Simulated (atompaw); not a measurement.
# PBEsol PAW (atompaw) dataset for Ga, scalar-relativistic all-electron reference.

atompaw 4.2.0.5 was run on this input:

```
Ga 31
GGA-PBESOL scalarrelativistic loggrid 1500 logderivrange -3 5 201
4 4 3 0 0 0
4 1 1
0 0 0
c
c
c
v
c
c
v
v
2
2.40 2.30 2.00 1.85
y
0.9
n
y
2.9
n
y
3.85
n
custom polynom gramschmidtortho sinc
3 0 ultrasoft
1.90
1.90
2.40
2.40
0.70
0.70
PWSCFOUT
UPFDX 0.0125d0 UPFXMIN -7.d0 UPFZMESH 31.d0
END
```

Command:

```bash
atompaw < Ga.input > Ga.log
```

Resulting log (summary file):

```
Completed calculations for Ga (AE)

 Exchange-correlation type: GGA, Perdew-Burke-Ernzerhof modified (PBEsol)

 Radial integration grid is logarithmic
 r0 =   2.7104631E-04 h =   8.4024356E-03   n =      1500 rmax =   8.0000000E+01

 Scalar relativistic calculation

 AEatom converged in  46 iterations
   nz     =  31.00
   delta  =       8.514473486521E-16

 All Electron Orbital energies:
  n  l      occupancy      energy
  1  0      2.0000000E+00 -7.5123933E+02
  2  0      2.0000000E+00 -9.2697301E+01
  3  0      2.0000000E+00 -1.0861441E+01
  4  0      2.0000000E+00 -6.5874828E-01
  2  1      6.0000000E+00 -8.0718419E+01
  3  1      6.0000000E+00 -7.2529938E+00
  4  1      1.0000000E+00 -1.8895888E-01
  3  2      1.0000000E+01 -1.4083835E+00

 Total energy
   Total                    :    -3884.91814825395068

 ---
 Completed calculations for Ga (SC)

 Exchange-correlation type: GGA, Perdew-Burke-Ernzerhof modified (PBEsol)

 Radial integration grid is logarithmic
 r0 =   2.7104631E-04 h =   8.4024356E-03   n =      1500 rmax =   8.0000000E+01

 Scalar relativistic calculation

 SCatom converged in   3 iterations
   nz     =  31.00
   delta  =       5.834539583399E-17

 Valence Electron Orbital energies:
  n  l      occupancy      energy
   4  0      2.0000000E+00 -6.5874828E-01
   4  1      1.0000000E+00 -1.8895888E-01
   3  2      1.0000000E+01 -1.4083835E+00

 Total energy
   Total                    :    -3884.91814825535084
   Valence                  :     -274.76725759818726

 PAW parameters:
       lmax =            2
         rc =    2.4063275908263626
        irc =         1083
   rc_shape =    2.3073155593767201
    rc_vloc =    2.0001562672745261
    rc_core =    1.8544585115961281
   Vloc: Non norm-conserving form with l= 3;e=   0.0000E+00
   Projector type: polynomial pseudization + Gram-Schmidt ortho.
   Sinc^2 compensation charge shape zeroed at   2.3073E+00

 Number of basis functions     6
 No.   n  nodes  l      Energy         Cp coeff         Occ
  1    4    3    0   -0.6587483E+00  0.1000000E+01  0.2000000E+01
  2  999    4    0    0.9000000E+00  0.9753341E-02  0.0000000E+00
  3    4    2    1   -0.1889589E+00  0.1000000E+01  0.1000000E+01
  4  999    3    1    0.2900000E+01  0.5798414E-01  0.0000000E+00
  5    3    0    2   -0.1408383E+01  0.1000000E+01  0.1000000E+02
  6  999    1    2    0.3850000E+01  0.7682646E-01  0.0000000E+00

 Eigenvalues of overlap operator (in the basis of projectors):
    1        3.08305434E-04
    2        5.41934188E-02
    3        6.47371311E-02
    4        2.62099487E+00
    5        4.31347500E+00
    6        5.99249422E+00

 Orbital leakage outside PAW augmentation regions
   orb  is_core?  %out_of_sphere
   1 0    T           0.00
   2 0    T           0.00
   3 0    T           0.00
   4 0    F          40.71
   2 1    T           0.00
   3 1    T           0.01
   4 1    F          71.52
   3 2    F           0.88

 Summary of PAW energies
   Total valence energy     :   -274.76726164271497
   Smooth energy            :    119.17010835181011
   One center               :   -393.93736999452506
   Smooth kinetic           :    167.74476833855752
   Vloc energy              :    -35.97823519891646
   Smooth exch-corr         :    -17.18897279398530
   One-center xc            :   -130.73777679242755
```

The run took about 5.3 s on one core of a shared server CPU.
